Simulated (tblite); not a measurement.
A geometry optimisation, step by step.

Species: C7H8FGaS.
Bonds: C1–C2 (double), C2–C3, C3–Ga4, Ga4–F5, Ga4–C6, C6–C7 (aromatic), C7–C8 (aromatic), C8–C9 (aromatic), C9–S10 (aromatic), C6–S10 (aromatic). Hydrogens: H11, H12 on C1; H13 on C2; H14, H15 on C3; H16 on C7; H17 on C8; H18 on C9.

Computed with GFN2-xTB (tblite), gas phase: L-BFGS steps from a force-field or distance-geometry start until the largest atomic force falls under 0.01 eV/Å. 4 of its 157 geometries are shown.

Step 0: E = -766.6373 eV, largest atomic force 4.281 eV/Å
```
atom  x, y, z in Å  |  force x, y, z in eV/Å
C1     -3.672    0.796   -0.573   -0.834   0.183   0.357
C2     -3.108   -0.266   -0.034    0.875  -0.139  -0.312
C3     -1.734   -0.651   -0.482   -1.838   0.070  -1.305
Ga4    -0.332   -0.654    0.901    1.633  -2.005  -0.017
F5     -0.351   -2.503    1.632    0.038   1.484  -0.258
C6      1.460   -0.289   -0.182    0.936  -0.196  -0.664
C7      2.336    0.674    0.243   -2.872   0.002   2.634
C8      3.462    0.879   -0.463    3.649   0.952  -2.027
C9      3.668    0.113   -1.571   -3.103  -1.295   1.018
S10     2.154   -1.037   -1.685    1.339   1.934   1.277
H11    -4.662    1.093   -0.263   -0.008   0.170  -0.130
H12    -3.183    1.378   -1.329   -0.019   0.114  -0.100
H13    -3.578   -0.863    0.736   -0.046  -0.029  -0.078
H14    -1.774   -1.694   -0.891    0.316   0.695   0.342
H15    -1.429    0.077   -1.287    0.024  -0.786   0.616
H16     2.102    1.260    1.177    0.244  -0.528  -0.879
H17     4.209    1.648   -0.167   -0.546  -0.596  -0.249
H18     4.423    0.046   -2.305    0.211  -0.032  -0.224
```

Step 52: E = -768.1943 eV, largest atomic force 0.102 eV/Å
```
atom  x, y, z in Å  |  force x, y, z in eV/Å
C1     -3.612    0.811   -0.345   -0.037   0.004  -0.020
C2     -3.042   -0.367   -0.142   -0.019  -0.005   0.013
C3     -1.922   -0.924   -0.941    0.003   0.000  -0.008
Ga4    -0.276   -0.873    0.320   -0.013   0.042  -0.059
F5     -0.587   -1.504    1.930    0.023   0.005   0.099
C6      1.569   -0.190   -0.084    0.008  -0.012  -0.003
C7      2.441    0.731    0.423    0.003  -0.018  -0.004
C8      3.601    0.891   -0.372   -0.022  -0.020   0.020
C9      3.592    0.100   -1.477    0.032   0.052   0.020
S10     2.167   -0.854   -1.573    0.061   0.026  -0.025
H11    -4.405    1.164    0.290   -0.040   0.010  -0.014
H12    -3.326    1.459   -1.158    0.047  -0.019   0.013
H13    -3.377   -0.994    0.678   -0.011   0.000   0.004
H14    -2.121   -1.960   -1.225    0.018  -0.052   0.030
H15    -1.697   -0.339   -1.834   -0.045   0.066  -0.015
H16     2.253    1.272    1.339    0.040  -0.039  -0.057
H17     4.399    1.573   -0.125   -0.058  -0.073  -0.030
H18     4.332    0.009   -2.248    0.010   0.035   0.036
```

Step 104: E = -768.2792 eV, largest atomic force 0.059 eV/Å
```
atom  x, y, z in Å  |  force x, y, z in eV/Å
C1     -3.753    0.645   -0.263   -0.001   0.013  -0.010
C2     -3.209   -0.554   -0.100    0.003  -0.003   0.011
C3     -2.065   -1.055   -0.899   -0.003   0.017   0.020
Ga4    -0.331   -0.404    0.061   -0.001   0.001  -0.019
F5     -0.589    0.181    1.701   -0.005   0.013   0.057
C6      1.608   -0.098   -0.397   -0.019   0.012  -0.012
C7      2.546    0.465    0.422    0.004  -0.009  -0.014
C8      3.797    0.640   -0.210    0.008  -0.008  -0.005
C9      3.792    0.222   -1.502   -0.007  -0.004   0.006
S10     2.262   -0.402   -1.974    0.006   0.000  -0.007
H11    -4.582    0.986    0.333   -0.002  -0.035  -0.010
H12    -3.384    1.331   -1.012   -0.012  -0.008  -0.004
H13    -3.590   -1.219    0.665    0.014   0.000   0.006
H14    -2.048   -2.144   -0.969   -0.002   0.015   0.002
H15    -2.050   -0.627   -1.903    0.024   0.015  -0.031
H16     2.331    0.742    1.443    0.024  -0.016  -0.006
H17     4.663    1.054    0.277   -0.020   0.015   0.003
H18     4.594    0.244   -2.215   -0.012  -0.017   0.015
```

Step 156: E = -768.3049 eV, largest atomic force 0.010 eV/Å
```
atom  x, y, z in Å  |  force x, y, z in eV/Å
C1     -4.040    0.459   -0.413    0.000   0.001   0.005
C2     -3.188   -0.507   -0.102   -0.001  -0.008   0.003
C3     -1.962   -0.818   -0.873   -0.002   0.001   0.005
Ga4    -0.310   -0.167    0.214   -0.004  -0.003  -0.004
F5     -0.572    0.300    1.893    0.001   0.001   0.002
C6      1.628    0.038   -0.287    0.002   0.001   0.001
C7      2.690    0.407    0.487   -0.002   0.000  -0.002
C8      3.904    0.474   -0.232   -0.001  -0.005  -0.004
C9      3.751    0.158   -1.543    0.000  -0.001  -0.002
S10     2.123   -0.229   -1.929    0.005   0.000   0.003
H11    -4.920    0.650    0.176   -0.004  -0.001  -0.001
H12    -3.895    1.085   -1.280   -0.001   0.003  -0.001
H13    -3.365   -1.122    0.774    0.003  -0.002   0.001
H14    -1.839   -1.895   -1.019    0.002   0.001  -0.001
H15    -1.947   -0.320   -1.844    0.001   0.005  -0.009
H16     2.595    0.619    1.541    0.000   0.005  -0.001
H17     4.846    0.746    0.211   -0.003  -0.001   0.000
H18     4.494    0.128   -2.315    0.005   0.000   0.003
```

Q: Summarise the path.

A: The energy falls by 1.6675 eV from step 0 to step 156; nine tenths of that is first reached at step 34. It falls at every step. The largest force goes from 4.281 to 0.010 eV/Å. Among the bonds Ga4–F5 changes most, from 1.989 to 1.762 Å; the atoms move by 0.908 Å rms after alignment.

Q: Follow the three bonds and two angles with the largest change from start to end.

A: 
```csv
step,E above end (eV),largest force (eV/Å),Ga4–F5 (Å),C9–S10 (Å),Ga4–C6 (Å),C3–Ga4–C6 (°),C3–Ga4–F5 (°)
0,1.6675,4.281,1.989,1.905,2.125,104.0,104.6
7,0.4478,0.602,1.738,1.733,1.996,113.2,110.0
14,0.2708,0.375,1.759,1.724,2.040,118.6,120.5
20,0.2173,0.222,1.784,1.716,2.032,120.1,121.2
27,0.1894,0.183,1.762,1.720,2.010,123.2,122.1
34,0.1642,0.109,1.766,1.715,2.006,124.3,121.2
41,0.1313,0.130,1.770,1.718,2.014,125.5,118.3
47,0.1173,0.096,1.771,1.715,2.006,126.4,115.6
54,0.1061,0.126,1.758,1.719,2.004,129.0,113.7
61,0.0859,0.131,1.772,1.717,2.025,131.5,112.4
68,0.0631,0.117,1.772,1.716,2.022,132.8,114.0
75,0.0455,0.093,1.766,1.719,2.015,133.9,116.2
81,0.0418,0.047,1.765,1.719,2.014,134.4,116.0
88,0.0389,0.046,1.763,1.719,2.010,135.2,115.9
95,0.0331,0.087,1.767,1.719,2.003,136.9,115.5
102,0.0264,0.045,1.762,1.718,2.015,137.9,114.1
109,0.0219,0.075,1.763,1.716,2.019,137.5,114.2
115,0.0144,0.053,1.762,1.718,2.020,135.3,115.2
122,0.0104,0.069,1.765,1.719,2.014,134.1,117.1
129,0.0047,0.103,1.767,1.719,2.009,132.1,118.5
136,0.0027,0.030,1.763,1.717,2.011,131.7,118.6
142,0.0016,0.042,1.764,1.717,2.013,131.8,118.2
149,0.0002,0.018,1.762,1.717,2.011,131.8,117.6
156,0.0000,0.010,1.762,1.717,2.012,131.8,117.5
```

What follows is the cost of the whole relaxation. On one thread of an Intel Xeon Platinum 8488C, shared host with 96 logical CPUs at a one-minute load of 25, this took 1.6 s.
